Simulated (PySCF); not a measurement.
SiH(OEt)3, C6H16O3Si.
SMILES: `[H][Si](OCC)(OCC)OCC`

The closed-shell ground state was solved at several levels (PySCF, density fitting, gas phase, non-relativistic). One conformer (not necessarily the lowest) at the PBE0-D3(BJ)/def2-SVP geometry, without solvent, vibrations or thermal averaging.

```
              level  basis functions  total energy (Eh)  HOMO (eV)  LUMO (eV)  gap (eV)  dipole (D)
CAM-B3LYP/def2-SVPD              341          -752.9465      -9.54       1.36     10.90        0.75
      PBE0/pcSseg-1              257          -752.8349      -8.05       1.62      9.67        0.76
```

Q: Estimate the row for B3LYP/pcSseg-1, a basis of 257 functions; the other rows only guide the guess.

A: Total energy -753.5313 Eh, HOMO -7.80 eV, LUMO 1.32 eV, gap 9.12 eV, dipole 0.76 D.

Q: Over all these levels, which gives the widest orbital gap and which the narrowest?

A: CAM-B3LYP/def2-SVPD (range-separated hybrid) has the widest, 10.90 eV, and B3LYP/pcSseg-1 (global hybrid, 20 % exact exchange) the narrowest, 9.12 eV. Functional and basis both differ between the two, so the spread mixes both effects.

Q: How far do the dipole and the HOMO energy spread over the levels?

A: The dipole runs from 0.75 to 0.76 D (mean 0.76 D) and the HOMO from -9.54 to -7.80 eV.

Wall-clock times with 26 atoms in the input: B3LYP/pcSseg-1 NMR shielding, 19 s; PBE0/pcSseg-1 NMR shielding, 24 s; TDDFT CAM-B3LYP/def2-SVPD, 65 s. They ran on 2 threads of AMD EPYC 9R45. The times give a sense of scale, and aren't a controlled comparison. The hosts were shared with other jobs.
